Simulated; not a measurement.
The numbers below are computed, except where a source is named.
Problem. The bohrium ion Bh3+, 104 electrons, occupied as [Rn] 5f14 6d4 (the NIST ground configuration). Code: a radial shooting solver on a logarithmic mesh with Libxc functionals. Model: scalar-relativistic Kohn-Sham, LDA (Slater exchange, VWN5 correlation), spin-polarised, spherical densities, finite nucleus; open shells are filled with parallel spins first (spin-orbit coupling, left out, can overturn this in heavy ions); Fermi nuclear charge, rms radius 5.97 fm (estimated from 0.836 A^(1/3) + 0.57 fm). Some entries of the table are withheld. Estimate them.

orbital  occ.  eigenvalue (Ry)  r(max) (bohr)  <r> (bohr)
1s down     1        -12477.98       0.005946     0.01070
1s up       1        -12477.98       0.005946     0.01070
2s up       1        -2485.884        0.03750     0.04486
2s down     1        -2485.876        0.03750     0.04486
2p up       3        -1928.212        0.03390     0.04412
2p down     3        -1928.205        0.03390     0.04412
3s up       1        -658.7163         0.1077      0.1166
3s down     1        -658.7128         0.1077      0.1166
3p up       3        -508.8130         0.1147      0.1247
3p down     3        -508.8095         0.1147      0.1247
3d up       5        -408.4657        0.09467      0.1146
3d down     5        -408.4601        0.09467      0.1146
4s up       1        -184.2387         0.2387      0.2491
4s down     1        -184.2320         0.2387      0.2491
4p up       3        -135.6158         0.2633      0.2759
4p down     3        -135.6093         0.2633      0.2759
4d up       5        -97.40929         0.2659      0.2848
4d down     5        -97.40183         0.2659      0.2848
4f up       7        -60.54805         0.2249      0.2720
4f down     7        -60.54107         0.2249      0.2720
5s up       1        -46.81648         0.4787      0.4962
5s down     1        -46.80198         0.4787      0.4962
5p up       3        -30.81515         0.5429      0.5694
5p down     3        -30.80150         0.5429      0.5694
5d up       5        -17.23153         0.6002      0.6491
5d down     5        -17.21598         0.6002      0.6488
6s up       1         -9.34006            (1)       1.053
6s down     1         -9.26479            (2)       1.048
6p up       3              (3)          1.189         (4)
6p down     3              (5)          1.182         (6)
5f up       7         -4.80454         0.6865      0.8314
5f down     7         -4.76594         0.6859      0.8257
6d up       4         -2.36693          1.605       1.893
6d down     0         -2.18194          1.590       1.903

Solution. 
(1) 6s up r(max) (bohr): 0.9753
(2) 6s down r(max) (bohr): 0.9730
(3) 6p up eigenvalue (Ry): -5.38968
(4) 6p up <r> (bohr): 1.323
(5) 6p down eigenvalue (Ry): -5.25480
(6) 6p down <r> (bohr): 1.312

Timing: the run behind this took 0.44 s on one thread (processor not recorded).
